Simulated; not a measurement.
Reaction (ligand exchange at the Si–N bond): `C[SiH2]N[SiH2]F` + `FCS` → `C[SiH2]SCF` + `N[SiH2]F`

Gas-phase electronic energies from the program, PBE0-D4/def2-TZVP geometries. CCSD(T)/CBS is the MP2 limit (def2-TZVPP, def2-QZVPP) plus CCSD(T) − MP2 in def2-TZVPP, frozen cores. DFT in def2-TZVPP. Each species was taken in one conformer, which may not be the lowest.

Task: Is it downhill or uphill in electronic energy at CCSD(T)/CBS, and by how much? (Estimate.)

Result: The calculation gave: Nearly level: ΔE = -0.02 eV.

Task: What do these levels give: r2SCAN, MP2/def2-TZVPP, SCS-MP2/def2-TZVPP, CCSD/def2-TZVPP, HF/def2-QZVPP, CCSD/CBS(def2)? (An estimate is asked.)

Result: Computed: r2SCAN -0.07, MP2/def2-TZVPP -0.03, SCS-MP2/def2-TZVPP 0.02, CCSD/def2-TZVPP 0.03, HF/def2-QZVPP 0.10, CCSD/CBS(def2) 0.00 eV.

Largest T1 diagnostic among the species: 0.011.

In def2-TZVPP, CCSD(T) changes the Hartree–Fock value by −0.08 eV (the triples alone add −0.02 eV) and MP2 changes it by −0.11 eV.

Wall-clock times of runs on species here: CCSD(T)/def2-TZVPP single point (4 runs), 14 s to 4.8 min each. They ran on 2 to 4 threads of Arm Neoverse V1 or Arm Neoverse V2 (where recorded). Some shared hosts; development build.
